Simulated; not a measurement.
The gradient vanishes at this geometry of IrH4.

```xyz
5

Ir     0.1428    -0.0014    -0.1498
H     -0.0390    -0.0023     1.3806
H      1.8012     0.0003    -0.3613
H     -0.9493     1.0990    -0.4330
H     -0.9557    -1.0957    -0.4364
```
Charge 0, spin multiplicity 2.

Problem. Minimum or saddle, according to PBE/def2-TZVP with def2 ECPs, unrestricted?

Solution. Minimum. Modes (cm⁻¹): 197, 284, 535, 754, 783, 1834, 2188, 2248, 2396. No other multiplicity that converged ends lower. At this point <S²> = 0.75. Spin–orbit coupling is left out, which matters for heavy atoms.
